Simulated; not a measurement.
Two members of one family (InCl3 adduct), computed with an electronic-structure code in the gas phase; def2 core potentials for In, no spin–orbit coupling. The two geometries come from different levels. Binding counts from free atoms in the multiplicity of their measured ground term, without zero-point energy. A dash marks a value that wasn't run or was left out as unsound. The structures are stationary points that may keep the symmetry of their start. Remarks come from the PBE and PBE0 runs and from stability tests at other levels; not every state was tested. HOMO above LUMO (over both spins in singlets and doublets, within one spin in higher multiplets; at PBE or PBE0), or a gap under 0.15 eV within one spin, warns that the state may not be the lowest or that an electron is smeared out.

First: In(py)Cl3 (singlet, charge 0, PBE-D4/def2-SVP geometry).

```xyz
15

In   -0.410    2.381   -1.355
N    -0.065    0.417   -0.213
C    -1.085   -0.159    0.457
C    -0.922   -1.375    1.127
C     0.333   -2.000    1.100
C     1.389   -1.383    0.413
C     1.152   -0.165   -0.234
H    -2.036    0.401    0.458
H    -1.773   -1.819    1.664
H     0.490   -2.959    1.616
H     2.391   -1.834    0.378
H     1.941    0.388   -0.768
Cl   -2.151    3.212    0.036
Cl   -1.063    1.681   -3.522
Cl    1.809    3.215   -1.159
```

| level | HOMO (eV) | LUMO (eV) | gap (eV) | vertical IE (eV) | vertical triplet (eV) | binding per atom (eV) |
| --- | --- | --- | --- | --- | --- | --- |
| PBE-D4/def2-TZVP | -7.03 | -3.40 | 3.63 | 9.50 | 4.16 | 4.52 |
| revPBE-D4/def2-TZVP | -6.97 | -3.31 | 3.66 | – | – | 4.39 |
| r2SCAN-D4/def2-TZVP | -7.41 | -3.29 | 4.12 | – | 4.08 | 4.39 |
| PBE0-D4/def2-SVP | -8.23 | -2.45 | 5.78 | – | – | 4.48 |
| PBE0-D4/def2-TZVP | -8.46 | -2.51 | 5.95 | 10.17 | 4.19 | 4.42 |

Remarks: gap within one spin near zero at PBE or PBE0 (+1 doublet), gap within one spin near zero at PBE or PBE0 (triplet).

Second: In(PMe3)Cl3 (singlet, charge 0, PBE0-D4/def2-SVP geometry).

```tsv
atom	x (Å)	y (Å)	z (Å)
In1	0.9580	-2.1421	0.6505
P2	-0.0584	0.1336	-0.0358
C3	1.0750	1.0708	-1.1026
C4	-1.6083	-0.0890	-0.9557
C5	-0.4291	1.1715	1.4084
H6	0.6391	2.0287	-1.4245
H7	1.3154	0.4525	-1.9797
H8	2.0065	1.2532	-0.5465
H9	-1.3949	-0.6827	-1.8583
H10	-2.3057	-0.6620	-0.3274
H11	-2.0606	0.8731	-1.2400
H12	-1.1470	0.6358	2.0470
H13	0.4999	1.3105	1.9819
H14	-0.8427	2.1485	1.1176
Cl15	2.7833	-1.4053	1.9617
Cl16	1.4521	-3.0113	-1.4937
Cl17	-0.8823	-3.0859	1.7970
```

Task: Estimate how these quantities change from the first to the second (second minus first).

Result: 
| level | Δ HOMO (eV) | Δ LUMO (eV) | Δ gap (eV) | Δ vertical IE (eV) | Δ vertical triplet (eV) | Δ binding per atom (eV) |
| --- | --- | --- | --- | --- | --- | --- |
| PBE-D4/def2-TZVP | 0.28 | 1.11 | 0.82 | -0.44 | 0.30 | -0.88 |
| revPBE-D4/def2-TZVP | 0.28 | 1.14 | 0.87 | – | – | -0.83 |
| r2SCAN-D4/def2-TZVP | 0.36 | 1.23 | 0.87 | – | 0.72 | -0.78 |
| PBE0-D4/def2-SVP | 0.36 | 1.26 | 0.90 | – | – | -0.86 |
| PBE0-D4/def2-TZVP | 0.47 | 1.11 | 0.64 | -0.59 | 0.93 | -0.81 |

Remarks: gap within one spin near zero at PBE or PBE0 (triplet).

Wall time of the runs: PBE0-D4/def2-SVP single point (2 runs, 15 to 17 atoms), 5.5 to 18 s each; revPBE-D4/def2-TZVP single point (2 runs, 15 to 17 atoms), 8.5 to 23 s each; PBE-D4/def2-SVP relaxation (15 atoms), 22 s; PBE-D4/def2-TZVP single point (7 runs, 15 to 17 atoms), 8 to 97 s each; r2SCAN-D4/def2-TZVP single point (4 runs, 15 to 17 atoms), 20 s to 2.7 min each; PBE0-D4/def2-TZVP single point (7 runs, 15 to 17 atoms), 19 s to 4.7 min each; PBE0-D4/def2-SVP relaxation (17 atoms), 86 s. They ran on 4 threads of Arm Neoverse V2 or Intel Xeon at 2.5 GHz. Launch command of the longest: `dft run in.yaml --threads 4 --pin off --events-out ev --progress --plain --max-ram 6963MiB`. This isn't a like-for-like benchmark. The hosts were shared, and the program was a development build.
